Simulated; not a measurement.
The uranium ion U+, 91 electrons, occupied as [Rn] 5f3 7s2 (the NIST ground configuration).

All-electron calculation, scalar-relativistic Kohn-Sham, MS2 meta-GGA, spin-unpolarised, spherical densities, finite nucleus; meta-GGA in the generalised Kohn-Sham scheme; Fermi nuclear charge, rms radius 5.8571 fm. Program: a radial shooting solver on a logarithmic mesh with Libxc functionals.

Energy parts (Ry):
part                        energy
total                  -55921.3505
kinetic                 65679.4377
electron-nucleus      -141430.2995
Hartree                 20768.7772
exchange-correlation     -939.2658

Orbitals (lengths in bohr, moments of r in powers of bohr):
| orbital | occ. | eigenvalue (Ry) | <r^4> | <1/r> |
|---|---|---|---|---|
| 1s | 2 | -8525.586 | 1.960e-07 | 122.6 |
| 2s | 2 | -1595.607 | 0.00002681 | 28.91 |
| 2p | 6 | -1326.063 | 0.00002441 | 24.15 |
| 3s | 2 | -403.7066 | 0.0009445 | 10.66 |
| 3p | 6 | -328.7045 | 0.001128 | 9.321 |
| 3d | 10 | -263.4689 | 0.0008724 | 8.645 |
| 4s | 2 | -103.5756 | 0.01907 | 4.647 |
| 4p | 6 | -79.02437 | 0.02646 | 4.095 |
| 4d | 10 | -54.21709 | 0.03338 | 3.698 |
| 4f | 14 | -27.99205 | 0.03875 | 3.352 |
| 5s | 2 | -23.37891 | 0.3477 | 2.086 |
| 5p | 6 | -15.84316 | 0.5717 | 1.803 |
| 5d | 10 | -7.84759 | 1.186 | 1.496 |
| 6s | 2 | -4.05371 | 8.395 | 0.8918 |
| 6p | 6 | -2.25085 | 20.13 | 0.7119 |
| 5f | 3 | -0.78297 | 15.70 | 0.9204 |
| 7s | 2 | -0.73147 | 335.6 | 0.3392 |

The highest occupied level is 7s at -9.952 eV. The electron density at the nucleus is 6.762e+06 e/bohr^3 (large components only). Summed over all electrons, <r^2> = 83.89 bohr^2, which gives a Langevin (diamagnetic) susceptibility term of -66.4 x 10^-6 cm^3/mol. The density falls to 0.001 e/bohr^3 at r = 4.98 bohr.

Cost: the calculation behind this took 0.21 s on one thread (processor not recorded).
